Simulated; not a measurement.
Reactions of CH₅FSSi₂, SMILES `F[Si]1([SiH3])CS1`.

Isolated molecules relaxed with PBE0-D4/def2-TZVP; ΔE leaves out vibrations. CCSD(T)/CBS adds triple-zeta CCSD(T) − MP2 to the extrapolated MP2 energy (def2 sets, frozen cores). This one scheme is used for every species, atoms too. DFT in def2-TZVPP. Open shells (•) are unrestricted, without spin–orbit coupling. Spin–orbit coupling would lower the free atoms: a little for C, F, S, Si. Elements past krypton have def2 core potentials. For Br, Cd, Ge, In outer-core shells are correlated without core-valence functions, so the limit isn't a true one: a few kJ/mol of doubt a bond, and 10 to 20 or more in all where bonds break to atoms. Scalar relativity is left out up to krypton. Each species was taken in one conformer, which may not be the lowest.

```csv
reaction,CCSD(T)/CBS(def2) (eV)
`F[Si]1([SiH3])CS1` + `[CH3][InH][CH3]` → `[CH3][InH][CH2][SiH3]` + `F[SiH]1CS1`,-0.08
`F[Si]1([SiH3])CS1` + `[OH][In]([SH])[Br]` → `[SiH3][O][In]([SH])[Br]` + `F[SiH]1CS1`,-0.99
`F[Si]1([SiH3])CS1` + `B[SiH2]C` → `B[SiH](C)[SiH3]` + `F[SiH]1CS1`,-0.02
`F[Si]1([SiH3])CS1` + GeH₄ → `F[Si]1([GeH3])CS1` + SiH₄,?
`F[Si]1([SiH3])CS1` + NH₃ → `N[Si]1(F)CS1` + SiH₄,-0.63
`F[Si]1([SiH3])CS1` → C• + F• + 5 H• + S• + 2 Si•,35.94
`F[Si]1([SiH3])CS1` + H₂ → `F[SiH]1CS1` + SiH₄,?
`F[Si]1([SiH3])CS1` + H₂O → `O[Si]1(F)CS1` + SiH₄,-0.99
`F[Si]1([SiH3])CS1` + `[NH2][Cd][OH]` → `[NH2][Cd][O][SiH3]` + `F[SiH]1CS1`,?
`F[Si]1([SiH3])CS1` + `OCBF` → `OC([SiH3])BF` + `F[SiH]1CS1`,0.18
```

Task: Fill in the missing values. (An estimate is asked.)

Result: The calculation gave: `F[Si]1([SiH3])CS1` + GeH₄ → `F[Si]1([GeH3])CS1` + SiH₄: -0.17 eV; `F[Si]1([SiH3])CS1` + H₂ → `F[SiH]1CS1` + SiH₄: -0.14 eV; `F[Si]1([SiH3])CS1` + `[NH2][Cd][OH]` → `[NH2][Cd][O][SiH3]` + `F[SiH]1CS1`: -1.05 eV.

Largest T1 diagnostic: 0.016, for `[NH2][Cd][OH]`.

Wall-clock times of runs on species here (2 to 13 atoms): PBE0-D4/def2-TZVPP single point (20 runs), 0.05 to 8.5 s each; PBE0-D4/def2-TZVP vibrational analysis (13 runs), 0.15 s to 4.1 min each. They ran on 2 to 4 threads of various AMD EPYC, Arm Neoverse and Intel Xeon processors (where recorded). Some hosts were shared with other jobs. The program was a development build.
